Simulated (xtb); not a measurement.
Al2Br2Cl4, singlet, from a rough starting geometry (GFN-xTB shapes and energies of metal compounds can be far from the true ones); GFN2-xTB (xtb).

The xtb input:
```
$ xtb mol.xyz --gfn 2 --opt vtight --json

# file mol.xyz
8

Al     1.76399734    -0.00115255     0.01318054
Al    -1.74067619    -0.02630085     0.00658990
Br    -0.06228837     1.83385369    -0.06270484
Cl     2.50125596    -0.00360585     1.84380747
Cl     2.51178129     0.04339625    -1.88045929
Br     0.08236627    -1.83182301    -0.01399098
Cl    -2.47174361    -0.01074994     1.84341391
Cl    -2.47833850    -0.00372136    -1.83131179
```

What the program printed (banner, timings and long lists left out):

```
   ID    Z sym.   atoms
    1   13 Al     1, 2
    2   35 Br     3, 6
    3   17 Cl     4, 5, 7, 8

           -------------------------------------------------
          |                Calculation Setup                |
           -------------------------------------------------

           -------------------------------------------------
          |                 G F N 2 - x T B                 |
           -------------------------------------------------

          ...................................................
          :                      SETUP                      :
          :.................................................:
          :  # basis functions                  80          :
          :  # atomic orbitals                  72          :
          :  # shells                           24          :
          :  # electrons                        48          :
          :  max. iterations                   250          :
          :  Hamiltonian                  GFN2-xTB          :
          :  restarted?                      false          :
          :  GBSA solvation                  false          :
          :  PC potential                    false          :
          :  electronic temp.          300.0000000     K    :
          :  accuracy                    1.0000000          :
          :  -> integral cutoff          0.2500000E+02      :
          :  -> integral neglect         0.1000000E-07      :
          :  -> SCF convergence          0.1000000E-05 Eh   :
          :  -> wf. convergence          0.1000000E-03 e    :
          :  Broyden damping             0.4000000          :
          :  net charge                          0          :
          :  unpaired electrons                  0          :
          ...................................................

 iter      E             dE          RMSdq      gap      omega  full diag
   1    -28.8541847 -0.288542E+02  0.204E+01    7.11       0.0  T
   2    -28.9865892 -0.132404E+00  0.107E+01    6.51       1.0  T
   3    -29.0084063 -0.218171E-01  0.591E+00    6.10       1.0  T
   4    -29.0132490 -0.484276E-02  0.191E+00    5.95       1.0  T
   5    -29.0158998 -0.265077E-02  0.108E+00    6.24       1.0  T
   6    -29.0175616 -0.166174E-02  0.752E-01    6.04       1.0  T
   7    -29.0187348 -0.117323E-02  0.639E-01    6.17       1.0  T
   8    -29.0192091 -0.474333E-03  0.376E-01    6.15       1.0  T
[...]
 * total energy  :   -28.9536830 Eh     change       -0.1262387E-04 Eh
 * total energy  :   -28.9536779 Eh     change        0.5070208E-05 Eh
 * total energy  :   -28.9536888 Eh     change       -0.1084445E-04 Eh
 * total energy  :   -28.9536888 Eh     change       -0.2885256E-07 Eh
 * total energy  :   -28.9536917 Eh     change       -0.2920200E-05 Eh
 * total energy  :   -28.9536913 Eh     change        0.4033679E-06 Eh
 * total energy  :   -28.9536928 Eh     change       -0.1464712E-05 Eh
 * total energy  :   -28.9536927 Eh     change        0.6883233E-07 Eh
 * total energy  :   -28.9536933 Eh     change       -0.5751425E-06 Eh
 * total energy  :   -28.9536933 Eh     change       -0.3212658E-07 Eh
 * total energy  :   -28.9536936 Eh     change       -0.2613974E-06 Eh
 * total energy  :   -28.9536936 Eh     change       -0.1945226E-07 Eh
   *** GEOMETRY OPTIMIZATION CONVERGED AFTER 54 ITERATIONS ***
         :: total energy             -28.953693618487 Eh    ::
[...]
     2  13 Al       3.151     0.389    92.912    19.642
     3  35 Br       1.575    -0.109   188.062    22.111
     4  17 Cl       0.773    -0.140   103.368    15.552
     5  17 Cl       0.773    -0.140   103.348    15.551
     6  35 Br       1.575    -0.109   188.059    22.111
     7  17 Cl       0.773    -0.140   103.370    15.553
     8  17 Cl       0.773    -0.140   103.353    15.551

 Mol. C6AA /au·bohr⁶  :       7518.548811
 Mol. C8AA /au·bohr⁸  :     440432.765572
 Mol. α(0) /au        :        145.714235

Wiberg/Mayer (AO) data.
largest (>0.10) Wiberg bond orders for each atom

 ---------------------------------------------------------------------------
     #   Z sym  total        # sym  WBO       # sym  WBO       # sym  WBO
 ---------------------------------------------------------------------------
     1  13 Al   4.032 --     5 Cl   1.339     4 Cl   1.331     6 Br   0.614
                             3 Br   0.613     2 Al   0.113
     2  13 Al   4.032 --     8 Cl   1.339     7 Cl   1.331     3 Br   0.614
                             6 Br   0.613     1 Al   0.113
     3  35 Br   1.429 --     2 Al   0.614     1 Al   0.613
     4  17 Cl   1.483 --     1 Al   1.331
     5  17 Cl   1.483 --     1 Al   1.339
     6  35 Br   1.429 --     1 Al   0.614     2 Al   0.613
     7  17 Cl   1.483 --     2 Al   1.331
     8  17 Cl   1.483 --     2 Al   1.339
 ---------------------------------------------------------------------------

Topologies differ in total number of bonds
Writing topology from bond orders to xtbtopo.mol

molecular dipole:
                 x           y           z       tot (Debye)
 q only:       -0.001      -0.001      -0.026
   full:        0.047       0.001       0.653       1.664
molecular quadrupole (traceless):
                xx          xy          yy          xz          yz          zz
 q only:        0.426      -0.018       3.005      -0.278      -0.014      -3.431
  q+dip:        7.956       0.054     -14.283      -0.093       0.044       6.327
   full:       11.149       0.040     -11.521      -0.742       0.023       0.371

optimized geometry written to: xtbopt.xyz

           -------------------------------------------------
          | TOTAL ENERGY              -28.953693618487 Eh   |
          | GRADIENT NORM               0.000220033068 Eh/α |
          | HOMO-LUMO GAP               6.159174381965 eV   |
           -------------------------------------------------

normal termination of xtb
```
